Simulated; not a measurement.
A set of 12 reactions (atomization), with CCSD(T)/CBS values in kJ/mol:

```tsv
reaction	ΔE
`BC(=C=N)OC` → B• + 3 C• + 6 H• + N• + O•	4794.9
`[NH2][SbH][CH2]S` → C• + 6 H• + N• + S• + Sb•	3074.6
`CC1=CC(C)=[O+][Al-]([CH3])([OH])[O]1` → Al• + 6 C• + 11 H• + 3 O•	9043.5
`[NH2][Zn][SiH2]F` → F• + 4 H• + N• + Si• + Zn (atom)	2372.7
`BOC(Cl)OC#N` → B• + 2 C• + Cl• + 3 H• + N• + 2 O•	4075.4
`C[Se][Si](F)(F)F` → C• + 3 F• + 3 H• + Se• + Si•	3641.4
`FCOC(F)CF` → 3 C• + 3 F• + 5 H• + O•	4740.9
`[AlH2][C@@H]1O[Si@H]1Cl` → Al• + C• + Cl• + 4 H• + O• + Si•	2961.3
`O[Si]1(Cl)NCS1` → C• + Cl• + 4 H• + N• + O• + S• + Si•	3817.5
`C=C[Si](O)Cl`• → 2 C• + Cl• + 4 H• + O• + Si•	3499.0
`[SiH3][Si]1(Cl)P[Te]1` → Cl• + 4 H• + P• + 2 Si• + Te•	2568.7
`[OH][Sb]([F])[SiH3]` → F• + 4 H• + O• + Sb• + Si•	2408.2
```

Calculated with an electronic-structure code (gas phase, PBE0-D4/def2-TZVP geometries, no zero-point term in ΔE). CCSD(T)/CBS is the MP2 limit (def2-TZVPP, def2-QZVPP) plus CCSD(T) − MP2 in def2-TZVPP, frozen cores. This one scheme is used for every species, atoms too. For atomizations the MP2-based limit and the directly extrapolated one differ by several kJ/mol either way, and by 10 to 25 for some Ge, Se and Sn compounds, so smaller differences from it don't rank the levels. DFT in def2-TZVPP. HSE06 is defined as in plane-wave codes. No spin–orbit coupling; open shells (•) take unrestricted orbitals. Spin–orbit coupling would lower the free atoms: a little for Al, B, C, Cl, F, O, S, Si; clearly for Se; strongly for Te. Elements past krypton have def2 core potentials. For Sb, Se, Te outer-core shells are correlated without core-valence functions, so the limit isn't a true one: a few kJ/mol of doubt a bond, and 10 to 20 or more in all where bonds break to atoms. Scalar relativity is left out up to krypton. One conformer a species, not always the lowest.

(1) Give the mean, mean absolute and largest difference (level minus CCSD(T)/CBS, kJ/mol) for: revPBE-D4, r2SCAN-D4, r2SCAN0-D4, HSE06-D4, BHLYP-D4, CAM-B3LYP-D4, B2PLYP, r2SCANh, r2SCAN0, HSE06, MP2/def2-TZVPP, SCS-MP2/def2-TZVPP, CCSD/def2-TZVPP, SCS-MP2/def2-QZVPP. (An estimate is asked.)

The largest T1 diagnostic in the set is 0.022, for `C=C[Si](O)Cl`• (customary mark 0.045).

CCSD(T)/CBS is a level of theory with its own doubt, and the functionals carry their triple-zeta basis error, so these figures describe this set and don't rank the functionals.

Answers

(1) The program gave:
```
             level    mean  mean absolute  largest
         revPBE-D4   -11.9           36.5     80.8
         r2SCAN-D4    14.6           26.1     68.2
        r2SCAN0-D4   -70.3           70.3    -99.4
          HSE06-D4     4.3           37.9     85.0
          BHLYP-D4  -150.8          150.8   -280.8
      CAM-B3LYP-D4     8.2           26.2     67.3
            B2PLYP   -51.5           51.5    -81.5
           r2SCANh   -27.2           29.3    -59.9
           r2SCAN0   -77.9           77.9   -107.9
             HSE06   -16.4           38.6    -79.0
    MP2/def2-TZVPP   -27.6           40.0   -108.5
SCS-MP2/def2-TZVPP   -64.9           64.9   -111.9
   CCSD/def2-TZVPP  -196.2          196.2   -368.9
SCS-MP2/def2-QZVPP    16.3           23.6     65.4
```

Wall-clock times of runs on species here (8 to 21 atoms): revPBE-D4/def2-TZVPP single point (12 runs), 1.2 to 3.3 s each on 4 threads, plus one NVIDIA H100 GPU for one of the runs; PBE0-D4/def2-TZVPP single point (12 runs), 2.2 to 6 s each on 4 threads, plus one NVIDIA H100 GPU for one of the runs; CAM-B3LYP-D4/def2-TZVPP single point (12 runs), 2.5 to 7 s each on 4 threads, plus one NVIDIA H100 GPU for one of the runs; r2SCAN0-D4/def2-TZVPP single point (12 runs), 3.2 to 9.5 s each on 4 threads, plus one NVIDIA H100 GPU for one of the runs; PBE0-D4/def2-TZVP relaxation (12 runs), 17 to 73 s each on 4 threads, plus one NVIDIA H100 GPU for one of the runs; CCSD(T)/def2-TZVPP single point (11 runs), 51 s to 8 min each on 4 threads, plus one NVIDIA H100 GPU for one of the runs. They ran on various AMD EPYC, Arm Neoverse and Intel Xeon processors. The hosts and some GPUs were shared with other jobs. The program was a development build.
